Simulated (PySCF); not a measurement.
Intended: F₄Sn, charge -1, doublet (typed; the unrestricted solution is spin-contaminated), geometry from GFN2-xTB (such geometries of metal compounds can be far from the true shape) (a state made from the parent by changing its charge; the spin is typed, not shown lowest) (all electrons, no relativity), PySCF with HF/3-21G.

Input for PySCF:
```python
from pyscf import gto, scf

mol = gto.Mole()
mol.atom = '''
F    -1.14349714   -1.78303274   -0.87539354
Sn    0.00000000    0.00000000    0.00000000
Ff    -1.36890091    1.83770533    0.04532888
F     0.67888066   -0.49971285    2.13131729
F     1.83351739    0.44504026   -1.30125264
'''
mol.basis = '3-21g'
mol.charge = -1
mol.spin = 1
mol.verbose = 4
mol.build()

mf = scf.UHF(mol)
mf.kernel()
```

What the program printed (banner, timings and long lists left out):

```
Traceback (most recent call last):
  File "input.py", line 15, in <module>
  File "site-packages/pyscf/gto/mole.py", line 2558, in build
  File "site-packages/pyscf/gto/mole.py", line 394, in format_atom
  File "site-packages/pyscf/gto/mole.py", line 394, in <listcomp>
  File "site-packages/pyscf/gto/mole.py", line 373, in str2atm
  File "site-packages/pyscf/data/elements.py", line 1218, in _atom_symbol
RuntimeError: Unsupported atom symbol FF
```

Q: Diagnose this run.

A: The element symbol of atom 3 was typed as Ff. The program stops before any SCF cycle: `RuntimeError: Unsupported atom symbol FF`. Mend: type F.
```diff
 mol.atom = '''
-F    -1.14349714   -1.78303274   -0.87539354
-Sn    0.00000000    0.00000000    0.00000000
-Ff    -1.36890091    1.83770533    0.04532888
-F     0.67888066   -0.49971285    2.13131729
-F     1.83351739    0.44504026   -1.30125264
+    F    -1.143497   -1.783033   -0.875394
+    Sn    0.000000    0.000000    0.000000
+    F    -1.368901    1.837705    0.045329
+    F     0.678881   -0.499713    2.131317
+    F     1.833517    0.445040   -1.301253
 '''
```
The mended run converges to -6391.89419 Eh.
